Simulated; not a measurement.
Species: Np IV. Configuration: [Rn] 5f4.

Method: Dirac Kohn-Sham, Slater X-alpha with alpha = 0.897, spin-unpolarised, spherical densities, finite nucleus; open shells are shared between the two j in proportion to 2j + 1; Fermi nuclear charge, rms radius 5.7436 fm; computed with a radial shooting solver on a logarithmic mesh with Libxc functionals.

Energy parts (hartree):
| part | energy |
|---|---|
| total | -28994.9240 |
| kinetic | 35662.8274 |
| electron-nucleus | -74780.5850 |
| Hartree | 10749.4374 |
| exchange | -626.6038 |

Orbitals (lengths in bohr, moments of r in powers of bohr; <r^-3> diverges for s and p1/2):
| orbital | occ. | eigenvalue (hartree) | <r^4> | <1/r> | <r^2> | <r^-3> |
|---|---|---|---|---|---|---|
| 1s1/2 | 2 | -4374.954 | 1.848e-07 | 124.9 | 0.0002539 | - |
| 2s1/2 | 2 | -823.3891 | 0.00002484 | 31.70 | 0.003725 | - |
| 2p1/2 | 2 | -796.0926 | 0.00001409 | 31.72 | 0.002553 | - |
| 2p3/2 | 4 | -646.7443 | 0.00002711 | 23.12 | 0.003714 | 36960 |
| 3s1/2 | 2 | -209.9506 | 0.0008800 | 11.54 | 0.02406 | - |
| 3p1/2 | 2 | -197.1729 | 0.0007413 | 11.46 | 0.02154 | - |
| 3p3/2 | 4 | -162.5888 | 0.001194 | 9.186 | 0.02762 | 9232 |
| 3d3/2 | 4 | -141.8908 | 0.0007510 | 9.095 | 0.02066 | 1649 |
| 3d5/2 | 6 | -134.8880 | 0.0008605 | 8.639 | 0.02228 | 1260 |
| 4s1/2 | 2 | -54.83823 | 0.01767 | 4.957 | 0.1110 | - |
| 4p1/2 | 2 | -48.97909 | 0.01784 | 4.855 | 0.1103 | - |
| 4p3/2 | 4 | -39.87138 | 0.02747 | 4.070 | 0.1373 | 2461 |
| 4d3/2 | 4 | -30.40646 | 0.02846 | 3.895 | 0.1359 | 414.1 |
| 4d5/2 | 6 | -28.72723 | 0.03205 | 3.735 | 0.1445 | 307.7 |
| 4f5/2 | 6 | -16.24084 | 0.03301 | 3.478 | 0.1364 | 76.94 |
| 4f7/2 | 8 | -15.79500 | 0.03496 | 3.418 | 0.1406 | 71.89 |
| 5s1/2 | 2 | -13.07543 | 0.3114 | 2.216 | 0.4715 | - |
| 5p1/2 | 2 | -10.75403 | 0.3698 | 2.108 | 0.5093 | - |
| 5p3/2 | 4 | -8.54464 | 0.5748 | 1.814 | 0.6346 | 594.4 |
| 5d3/2 | 4 | -5.10390 | 0.9504 | 1.595 | 0.7946 | 83.39 |
| 5d5/2 | 6 | -4.77189 | 1.083 | 1.534 | 0.8477 | 61.05 |
| 5f5/2 | 1.71429 | -1.15493 | 7.221 | 1.036 | 1.937 | 7.454 |
| 5f7/2 | 2.28571 | -1.11392 | 7.944 | 1.012 | 2.028 | 6.811 |
| 6s1/2 | 2 | -2.79901 | 7.059 | 0.9448 | 2.231 | - |
| 6p1/2 | 2 | -2.10477 | 10.81 | 0.8457 | 2.731 | - |
| 6p3/2 | 4 | -1.72010 | 17.75 | 0.7290 | 3.503 | 100.5 |

The highest occupied level is 5f7/2 at -30.311 eV. The electron density at the nucleus is 6.753e+06 e/bohr^3.

Time and hardware: the calculation behind this took 0.2 s of wall time on one thread (processor not recorded).
